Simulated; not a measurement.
cis-Ni(mmp)2 (C₁₀H₂₂NiO₄). Total charge 0; singlet. Geometry r2SCAN-D4/def2-SVP, basis def2-TZVP.

```xyz
37

Ni   -0.042   -0.110    0.037
O     0.008   -1.761   -0.688
C    -0.068   -1.614   -2.071
C    -1.430   -1.045   -2.507
C     0.171   -2.980   -2.717
C     1.063   -0.655   -2.465
O     0.940    0.476   -1.560
C     2.179    1.129   -1.307
H    -2.225   -1.686   -2.097
H    -1.572   -0.034   -2.089
H    -1.536   -0.993   -3.605
H    -0.637   -3.661   -2.411
H     1.122   -3.402   -2.357
H     0.188   -2.924   -3.818
H     1.028   -0.273   -3.503
H     2.035   -1.144   -2.275
H     1.985    1.937   -0.590
H     2.583    1.546   -2.246
H     2.908    0.423   -0.872
O    -0.932   -0.649    1.512
C    -0.498    0.138    2.575
C     0.984   -0.122    2.905
C    -1.375   -0.165    3.792
C    -0.702    1.596    2.144
O    -0.111    1.691    0.820
C    -0.719    2.686    0.005
H     1.120   -1.199    3.081
H     1.619    0.157    2.046
H     1.324    0.438    3.793
H    -1.231   -1.217    4.077
H    -2.436   -0.028    3.530
H    -1.126    0.474    4.655
H    -0.228    2.358    2.791
H    -1.784    1.797    2.053
H    -0.229    2.652   -0.977
H    -0.581    3.682    0.460
H    -1.796    2.481   -0.119
```

```json
{"run": "A", "HOMO (eV)": "-5.61", "LUMO (eV)": "-0.66"}
{"run": "B", "HOMO (eV)": "-3.87", "LUMO (eV)": "-2.07"}
{"run": "C", "HOMO (eV)": "-3.56", "LUMO (eV)": "-2.29"}
{"run": "D", "HOMO (eV)": "-3.46", "LUMO (eV)": "-2.17"}
{"run": "E", "HOMO (eV)": "-4.70", "LUMO (eV)": "-1.47"}
```

Single mean-field runs in def2-TZVP are fitted with def2-universal-jkfit. The order of the spin states hangs on the level: the triplet lies 0.12 eV below the singlet at PBE0-D4/def2-TZVP, but 0.10 eV above it at r2SCAN-D4/def2-TZVP.

Q: The runs used PBE, PBE0, r2SCAN, r2SCANh, revPBE. Estimate which is which.

A: A PBE0 (25 % exact exchange); B r2SCAN (0 % exact exchange); C PBE (0 % exact exchange); D revPBE (0 % exact exchange); E r2SCANh (10 % exact exchange). Exact exchange lowers occupied and raises empty levels; among semilocal functionals meta-GGAs tend to open the gap a little, and such runs are hard to tell apart. The gap grows from 1.27 eV (PBE) to 4.95 eV (PBE0). The restricted singlet is unstable towards broken spin symmetry in Hartree–Fock (as tested in another run); at PBE0-D4/def2-TZVP, r2SCAN-D4/def2-TZVP, PBE-D4/def2-TZVP, revPBE-D4/def2-TZVP and others this wasn't settled.

Run times: 5 timed runs behind this (inputs of 37 atoms) took 3.9 to 5.5 s of wall time each (median 4.4 s), on one NVIDIA H100 GPU, with 2 threads of AMD EPYC 7R13. For example: PBE0-D4/def2-TZVP single point, 3.9 s; revPBE-D4/def2-TZVP single point, 4.4 s; PBE-D4/def2-TZVP single point, 4.8 s; r2SCAN-D4/def2-TZVP single point, 5.5 s. Launch command: `dft run in.yaml --threads 2 --pin off --events-out ev --progress --plain --max-ram 22528MiB --backend cuda --devices 0, --max-vram 18GiB`. This isn't a like-for-like benchmark. The hosts and some GPUs were shared, so the times are rough. The program was a development build.
